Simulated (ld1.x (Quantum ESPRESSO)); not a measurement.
**Wu–Cohen ultrasoft dataset for Tm (Z = 69), scalar-relativistic all-electron reference.**

ld1.x (Quantum ESPRESSO) 7.5 was run on this input:

```
&input
   title='Tm', zed=69., rel=1, dft='WC', iswitch=3,
   config='[Xe] 4f12 5d1 6s2 6p0',
   nld=4, rlderiv=3.00, eminld=-6.0, emaxld=5.0, deld=0.02
 /
 &inputp
   pseudotype=3, tm=.true., lloc=-1, rcloc=1.45,
   nlcc=.true., new_core_ps=.true., rcore=0.60,
   which_augfun='PSQ', rmatch_augfun=0.45,
   file_pseudopw='Tm.UPF', file_wfcaegen='ae.wfc', file_wfcncgen='nc.wfc', file_beta='beta', file_chi='chi', file_wfcusgen='us.wfc'
 /
8
5S  1  0   2.00   0.00  2.00  2.35  0.0
6S  2  0   2.00   0.00  2.00  2.35  0.0
5P  2  1   6.00   0.00  1.95  2.75  0.0
6P  3  1   0.00   0.00  1.95  2.75  0.0
5D  3  2   1.00   0.00  2.25  2.55  0.0
5D  3  2   0.00   1.90  2.25  2.55  0.0
4F  4  3  12.00   0.00  0.60  0.65  0.0
4F  4  3   0.00   0.15  0.60  0.65  0.0
 &test
   configts(1)='4f12 5s2 5p6 5d1 6s2 6p0'
 /
```

Command:

```bash
ld1.x < Tm.in > Tm.out
```

Output (shortened: banner, matrices, multipoles, cross overlaps and the repeated all-electron block are left out):

```
[... start of the log left out ...]
     s(5D/5D) =  1.000000  <r> =   2.8653  <r2> =   10.4077  r(max) =   1.8746
     s(6S/6S) =  1.000000  <r> =   3.7119  <r2> =   15.6904  r(max) =   3.1296
     s(6P/6P) =  1.000000  <r> =   5.4002  <r2> =   33.9971  r(max) =   4.3314

     ------------------------ End of All-electron run ------------------------

     --------------------- Generating US pseudopotential ---------------------

      Generating local potential from pseudized AE potential:
      Matching radius rcloc =   1.4500

      Local pseudo, rcloc= 1.442 Estimated cut-off energy=    12.00 Ry

      Computing core charge for nlcc:

       r > 0.60 : true rho core
      Core charge pseudized with two Bessel functions
      Integrated core pseudo-charge :  26.07
      Wfc-us  5S rcutus= 2.377  Estimated cut-off energy=    10.23 Ry
      Wfc-us  6S rcutus= 2.377  Estimated cut-off energy=    20.86 Ry
      Wfc-us  5P rcutus= 2.762  Estimated cut-off energy=    11.54 Ry
      Wfc-us  6P rcutus= 2.762  Estimated cut-off energy=    21.68 Ry
      Wfc-us  5D rcutus= 2.562  Estimated cut-off energy=    17.26 Ry
      Wfc-us  5D rcutus= 2.562  Estimated cut-off energy=    31.38 Ry
      Wfc-us  4F rcutus= 0.648  Estimated cut-off energy=   368.39 Ry
      Wfc-us  4F rcutus= 0.648  Estimated cut-off energy=   371.09 Ry

     Q pseudized with Bessel functions
     Expected ecutrho=    2716.6329 due to l1=  3   l2=  3

 %%%%%%%%%%%%%%%%%%%%%%%%%%%%%%%%%%%%%%%%%%%%%%%%%%%%%%%%%%%%%%%%%%%%%%%%%%%%%%
     Error in routine chargeps (1):
     negative rho
 %%%%%%%%%%%%%%%%%%%%%%%%%%%%%%%%%%%%%%%%%%%%%%%%%%%%%%%%%%%%%%%%%%%%%%%%%%%%%%

     stopping ...
```

The run stopped because the spherical valence density built from the smooth waves and the augmentation charge turned negative at some radius.

The run took about 0.16 s on one core of a shared server CPU.
